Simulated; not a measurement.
Input (PBE0/def2-TZVP):

Input:
```yaml
crystal:
  periodic: [false, false, false]
  atoms:
    - {symbol: Au, position_ang: [-0.00000000, -0.00000000, -1.27682546]}
    - {symbol: Au, position_ang: [0.00000000, 0.00000000, 1.27682546]}
basis:
  gaussian:
    orbitals: def2-TZVP
hamiltonian:
  xc: {name: PBE0}
relax: {f_tol: 0.003, max_steps: 100}
```

Output:

```
WARN dft: RAYON_NUM_THREADS=1 ignored (pool sized by the plan → 1); use --threads N
Functional definition: PBE0
integrals: 0.03 GiB planned
816 factors; integrals over basis functions are off by at most 2.4e-4 eV
mean field: 0.26 GiB planned
mean field evaluation 1: about -7385.5492 eV, gradient 3.1e1 eV
mean field evaluation 2: about -7383.6744 eV, gradient 4.7e1 eV
mean field evaluation 4: about -7387.2210 eV, gradient 4.3e-1 eV
mean field evaluation 8: about -7387.2770 eV, gradient 9.7e-3 eV
mean field evaluation 16: about -7387.2770 eV, gradient 3.5e-5 eV
mean field -7387.27698532 eV, -271.4774219342 hartree, gradient 3.5e-5 eV, S^2 0.000000; 0 other end points of the search recorded, 0 dependent functions left out
the calculation of the forces begins
reference -7387.27701076 eV, -271.4774228694 hartree; 19, 19 occupied and 61, 61 virtual orbitals, 816 factors
relax step   1: F+E_penalty+E_count = -7387.27698532 eV  Δ(F+E_penalty+E_count) = +0.000e0 eV  max|allowed force component| = 3.041e-1 eV/Å  Δτ_max = 0.0000 Å  (28 SCF iters, accepted)
these checks for a lower state are left out or cut short: starts, cluster_reference, orbital_swaps, neighbouring_geometries, increment
integrals: 0.03 GiB planned
816 factors; integrals over basis functions are off by at most 2.9e-4 eV
mean field: 0.26 GiB planned
mean field -7387.28026645 eV, -271.4775425136 hartree, gradient 2.5e-5 eV, S^2 0.000000; 0 other end points of the search recorded, 0 dependent functions left out
the calculation of the forces begins
reference -7387.28029183 eV, -271.4775434462 hartree; 19, 19 occupied and 61, 61 virtual orbitals, 816 factors
relax step   2: F+E_penalty+E_count = -7387.28026645 eV  Δ(F+E_penalty+E_count) = -3.281e-3 eV  max|allowed force component| = 1.736e-1 eV/Å  Δτ_max = 0.0222 Å  (31 SCF iters, accepted)
these checks for a lower state are left out or cut short: starts, cluster_reference, orbital_swaps, neighbouring_geometries, increment
integrals: 0.03 GiB planned
816 factors; integrals over basis functions are off by at most 2.7e-4 eV
mean field: 0.26 GiB planned
mean field evaluation 32: about -7387.2816 eV, gradient 1.3e-5 eV
mean field -7387.28155515 eV, -271.4775898725 hartree, gradient 1.3e-5 eV, S^2 0.000000; 0 other end points of the search recorded, 0 dependent functions left out
the calculation of the forces begins
reference -7387.28158055 eV, -271.4775908060 hartree; 19, 19 occupied and 61, 61 virtual orbitals, 816 factors
relax step   3: F+E_penalty+E_count = -7387.28155515 eV  Δ(F+E_penalty+E_count) = -1.289e-3 eV  max|allowed force component| = 1.186e-2 eV/Å  Δτ_max = 0.0081 Å  (34 SCF iters, accepted)
these checks for a lower state are left out or cut short: starts, cluster_reference, orbital_swaps, neighbouring_geometries, increment
integrals: 0.03 GiB planned
816 factors; integrals over basis functions are off by at most 2.7e-4 eV
mean field: 0.26 GiB planned
mean field -7387.28156143 eV, -271.4775901031 hartree, gradient 2.9e-5 eV, S^2 0.000000; 0 other end points of the search recorded, 0 dependent functions left out
the calculation of the forces begins
reference -7387.28158683 eV, -271.4775910366 hartree; 19, 19 occupied and 61, 61 virtual orbitals, 816 factors
relax step   4: F+E_penalty+E_count = -7387.28156143 eV  Δ(F+E_penalty+E_count) = -6.276e-6 eV  max|allowed force component| = 1.391e-3 eV/Å  Δτ_max = 0.0006 Å  (35 SCF iters, accepted)
integrals: 0.03 GiB planned
816 factors; integrals over basis functions are off by at most 2.7e-4 eV
mean field: 0.26 GiB planned
mean field -7387.28156143 eV, -271.4775901031 hartree, gradient 1.3e-5 eV, S^2 0.000000; 1 other end points of the search recorded, 0 dependent functions left out
the calculation of the forces begins
reference -7387.28158683 eV, -271.4775910366 hartree; 19, 19 occupied and 61, 61 virtual orbitals, 816 factors
Total energy: -7387.28158683 eV, -271.4775910366 hartree
Atom 0 at    -0.000000     0.000000    -1.262064 Å, force    -0.000000     0.000000    -0.001392 eV/Å
Atom 1 at     0.000000    -0.000000     1.262064 Å, force     0.000000    -0.000000     0.001392 eV/Å
Dipole moment:     0.000000    -0.000000    -0.000000 e Å
```
